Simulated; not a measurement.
The numbers below are computed, except where a source is named.
Problem. These are the eigenvalues of the occupied orbitals of an atom or ion with whole-number occupations (hartree). Code: a radial shooting solver on a logarithmic mesh with Libxc functionals. Model: scalar-relativistic Kohn-Sham, MS2 meta-GGA, spin-polarised, spherical densities, finite nucleus; meta-GGA in the generalised Kohn-Sham scheme; Fermi nuclear charge, rms radius of each element as measured or else 0.836 A^(1/3) + 0.57 fm.

orbital  eigenvalue
1s down   -4377.511
1s up     -4377.510
2s up     -823.1040
2s down   -823.1035
2p up     -681.5468
2p down   -681.5463
3s up     -209.3833
3s down   -209.3685
3p up     -170.1072
3p down   -170.0896
3d up     -136.5175
3d down   -136.5022
4s up     -54.46682
4s down   -54.45544
4p up     -41.61659
4p down   -41.60641
4d up     -28.83047
4d down   -28.81680
4f up     -15.38410
4f down   -15.36091
5s up     -12.79595
5s down   -12.74286
5p up      -8.84429
5p down    -8.76792
5d up      -4.70484
5d down    -4.59099
6p up      -1.76075
6p down    -1.65715
5f up      -1.02733

Which element is it, and in what charge state? The configuration may be excited. Open shells, if any, are filled with parallel spins first.

Solution. Z = 93, neptunium, charge +3: Np3+ in [Xe] 4f14 5d10 5f6 6p6. The list shows which subshells hold electrons but not how many an open one holds; the 1s level, -4377.5 hartree, gives Z - s = 93.6 by -(Z - s)^2/2, which with screening and relativity narrows Z to a few neighbours, and the depths of the outer levels then fix element, charge and occupations together.

Run time: the run behind this needed 0.34 s on one thread (processor not recorded).
